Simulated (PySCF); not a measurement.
Isomers of C8H13ClO, mass 160.065 u with the commonest isotopes. Computed with PBE0/pcSseg-1 in PySCF (dipole) on a GFN2-xTB geometry, gas phase. One conformer each, none proved a minimum here; rigid rotors.

Question: Order these by rotational constant A, smallest first.
A. `[CH2:1]=[CH:2][C@@H:3]([C:4](=[O:5])[Cl:6])[C@H:7]([CH3:8])[CH2:9][CH3:10]` with C1–C2–C3–C4 97°, C2–C3–C4–O5 -109°, C2–C3–C7–C8 -169°, C3–C7–C9–C10 -75°
B. `[CH3:1][CH2:2][C@@H:3]1[C@@H:4]([C:5](=[O:6])[Cl:7])[CH2:8][C@@H:9]1[CH3:10]` with C1–C2–C3–C4 -70°, C3–C4–C5–O6 -123°, C2–C3–C4–C5 99°, C3–C4–C8–C9 15°, C4–C8–C9–C10 104°, C2–C3–C9–C8 135°
C. `[CH3:1][C@@H:2]1[CH2:3][CH2:4][C@@:5]([CH3:6])([C:7](=[O:8])[Cl:9])[CH2:10]1` with C4–C5–C7–O8 126°, C1–C2–C3–C4 -165°, C2–C3–C4–C5 32°, C3–C4–C5–C6 113°, C4–C5–C10–C2 -18°

Answer: A (1393 MHz), B (1467 MHz), C (2104 MHz).

Question: Order these by rotational constant C, largest first.
A. `[CH3:1][CH2:2][C@@H:3]1[C@@H:4]([C:5](=[O:6])[Cl:7])[CH2:8][C@@H:9]1[CH3:10]` with C1–C2–C3–C4 -70°, C3–C4–C5–O6 -123°, C2–C3–C4–C5 99°, C3–C4–C8–C9 15°, C4–C8–C9–C10 104°, C2–C3–C9–C8 135°
B. `[CH2:1]=[CH:2][C@@H:3]([C:4](=[O:5])[Cl:6])[C@H:7]([CH3:8])[CH2:9][CH3:10]` with C1–C2–C3–C4 97°, C2–C3–C4–O5 -109°, C2–C3–C7–C8 -169°, C3–C7–C9–C10 -75°
C. `[CH3:1]/[CH:2]=[C:3](\[C:4](=[O:5])[Cl:6])[C:7]([CH3:8])([CH3:9])[CH3:10]` with C2–C3–C4–O5 -113°

Answer: C (753.5 MHz), B (689.9 MHz), A (664.9 MHz).

Question: Order these by rotational constant B, largest first.
A. `[CH3:1][CH2:2][C@@H:3]1[C@@H:4]([C:5](=[O:6])[Cl:7])[CH2:8][C@@H:9]1[CH3:10]` with C1–C2–C3–C4 -70°, C3–C4–C5–O6 -123°, C2–C3–C4–C5 99°, C3–C4–C8–C9 15°, C4–C8–C9–C10 104°, C2–C3–C9–C8 135°
B. `[CH3:1][C@@H:2]1[CH2:3][CH2:4][C@@:5]([CH3:6])([C:7](=[O:8])[Cl:9])[CH2:10]1` with C4–C5–C7–O8 126°, C1–C2–C3–C4 -165°, C2–C3–C4–C5 32°, C3–C4–C5–C6 113°, C4–C5–C10–C2 -18°
C. `[CH3:1]/[CH:2]=[C:3](\[C:4](=[O:5])[Cl:6])[C:7]([CH3:8])([CH3:9])[CH3:10]` with C2–C3–C4–O5 -113°

Answer: C (903.4 MHz), A (847.0 MHz), B (714.0 MHz).

```csv
SMILES,point group,Ia (u·Å²),Ib (u·Å²),Ic (u·Å²),κ,μa (D),μb (D),μc (D)
CC[C@@H]1[C@@H](C(=O)Cl)C[C@@H]1C,C1,344.49,596.70,760.13,-0.55,3.39,0.72,0.45
C[C@@H]1CC[C@@](C)(C(=O)Cl)C1,C1,240.20,707.81,750.80,-0.94,2.31,1.89,0.88
C=C[C@@H](C(=O)Cl)[C@H](C)CC,C1,362.68,594.94,732.53,-0.55,3.16,0.21,0.33
C/C=C(\C(=O)Cl)C(C)(C)C,C1,347.55,559.41,670.68,-0.57,1.99,2.27,0.94
```

Run times: 4 timed runs behind this (PBE0/pcSseg-1 NMR shielding; inputs of 23 atoms) took 65 s to 2.7 min of wall time each, on one thread of Arm Neoverse V1 (where recorded). Some hosts were shared with other jobs, which can slow a run.
